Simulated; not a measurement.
Relaxations of different proposals for one formula. F3Si, drawn as F[Si](F)F. Multiplicity 2 throughout.

Atoms are numbered as in this geometry, which each start damages in one way:

```xyz
4

F      1.4526    -0.0080    -0.1327
Si    -0.0109     0.0087     0.4883
F     -0.7213     1.2567    -0.1930
F     -0.7204    -1.2574    -0.1625
```
Charge 0, spin multiplicity 2.

Method: r2SCAN/def2-TZVP, unrestricted.

|  | start | first stationary point | final structure | point group | ΔE (kcal/mol) |
|---|---|---|---|---|---|
| A | positions of Si2 and F4 exchanged | minimum | same bonds | C3v | 0.0 |
| B | bond Si2-F4 stretched by 1.4 A | minimum | same bonds | C3v | 0.0 |
| C | bond F1-Si2 stretched by 0.9 A | minimum | same bonds | C3v | 0.0 |
| D | all coordinates scaled by 0.88 | minimum | same bonds | C3v | 0.0 |

ΔE is the electronic energy of the final structure above the lowest one found. Bonds are judged by distance (1.2 times the sum of covalent radii, 1.32 for bridging hydrogen, 1.5 where pieces are held stiffly; atoms across a flat four-ring of two O, N, S or halogen bridges, and doubly bridged s-block atoms, are not joined). A few starts can't show that the lowest structure is among them.
